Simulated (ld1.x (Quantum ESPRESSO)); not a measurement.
## PBE RRKJ dataset for Pa (Z = 91), fully relativistic all-electron reference.

ld1.x (Quantum ESPRESSO) 7.5 input, shortened:

```
&input
   title='Pa', zed=91., rel=2, dft='PBE', iswitch=3,
   config='[Rn] 5f2 6d0 7s0 7p0', rel_dist='average'
 /
 &inputp
   pseudotype=2, tm=.false., rho0=0.02, lloc=-1, rcloc=1.90,
   nlcc=.false.
 /
4
6S  1  0   2.00   0.00  2.45  2.45  0.0
6P  2  1   6.00   0.00  3.20  3.20  0.0
6D  3  2   0.00   0.00  3.70  3.70  0.0
5F  4  3   2.00   0.00  2.00  2.00  0.0
 &test
   configts(1)='5f2 6s2 6p6 6d0 7s0 7p0'
 /
```

Open shells are filled in proportion to 2j + 1 (rel_dist='average').

Poles of the logarithmic derivatives, all-electron (AE) and pseudo (PS). s: poles at -0.9, 3.3 (AE) and -2.4, -0.7, 3.4 (PS) Ry. p1/2: poles at -3.7, -0.2, 4.1 (AE) and -3.7, -0.5, 1.8 (PS) Ry. p3/2: poles at -3.1, 0.2, 4.8 (AE) and -3.1, -0.5, 1.4 (PS) Ry. d3/2: poles at -1.4, 1.7 (AE) and -1.4, 1.5, 4.2 (PS) Ry. d5/2: poles at -1.4, 1.8 (AE) and -1.4, 1.5, 4.0 (PS) Ry. f5/2: poles at -1.8, 0.6, 4.2 (AE) and -1.8, 0.7, 4.6 (PS) Ry. f7/2: poles at -1.7, 0.6, 4.2 (AE) and -1.7, 0.7, 4.7 (PS) Ry. Test radius 3.99 bohr.

- Ghost test: ghost state, extra bound levels that the all-electron valence spectrum of the same l lacks: s at -32.7 eV; a true bound ghost makes a file unfit for plane-wave use (spherical-Bessel basis up to 400 Ry, 20 bohr box)
- Configuration tests: 4 of 7 tests not solved or not reliable; not counted: 5f1 6s2 6p6 6d1 7s2 7p0 (solver errors, printed error -26.5 eV); 5f2 6s2 6p6 6d0 7s2 7p1 (solver errors, printed error -13.7 eV); 5f2 6s2 6p6 6d1 7s2 7p0 (solver errors, printed error +7.7 eV); 1 more

The calculation behind this took 4 s on one thread (processor not recorded).
